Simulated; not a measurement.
# Energy profile

The step: CH₅AlO ([CH3][AlH][OH]) + HCl → CH₄AlClO ([CH3][Al]([OH])[Cl]) + H₂; bonds formed: Al1–Cl6, H2–H5; bonds broken: Al1–H2, H5–Cl6 (atoms numbered as in the saddle structure below).

```csv
atom,x (Å),y (Å),z (Å)
Al1,-0.2309,0.2295,0.3383
H2,0.8322,0.8034,1.4589
C3,0.2279,0.2722,-1.5406
O4,-1.8453,0.1190,0.8429
H5,1.1900,-0.5440,1.6333
Cl6,1.0140,-1.8611,1.2886
H7,1.2959,0.1052,-1.6997
H8,-0.0286,1.2389,-1.9844
H9,-0.3225,-0.4961,-2.0901
H10,-2.1328,0.1332,1.7530
```

Electronic energies by CCSD(T) at an estimated basis limit (MP2 extrapolated from triple and quadruple zeta, plus CCSD(T) − MP2 in triple zeta), on PBE0-D4/def2-TZVP structures; CH6AlClO, closed shell; no counterpoise correction. Program: an electronic-structure code. Basis: def2-TZVPP and def2-QZVPP. Cores are frozen in the correlated methods. Extrapolation: Hartree–Fock as exp(−7.88 √X), correlation as X^−2.97.

(1) Give the profile in kJ/mol, counted from the separated reactants. (To be estimated.)

T1 diagnostic: at most 0.012.

Answers

(1) Computed:
```
                                                                                                                 point  kJ/mol
      separated: CH5AlO (linked as [CH3][AlH][OH]; Al1, H2, C3, O4, H7, H8, H9, H10; singlet) + HCl (H5, Cl6; singlet)     0.0
                                                                                                       start structure   -19.3
                                                                                                                saddle    -1.7
                                                                                                         end structure  -162.2
separated: CH4AlClO (linked as [CH3][Al]([OH])[Cl]; Al1, C3, O4, Cl6, H7, H8, H9, H10; singlet) + H2 (H2, H5; singlet)  -155.9
```

For scale, one of the runs: CCSD(T)/def2-TZVPP, 230 basis functions, launched by `dft run in.yaml --threads 4 --pin off --events-out ev --progress --plain --max-ram 9574MiB`. Time: 97 s of wall clock on 4 CPU threads of an Intel Xeon; the host was shared. Peak host memory: 3.8 GiB.
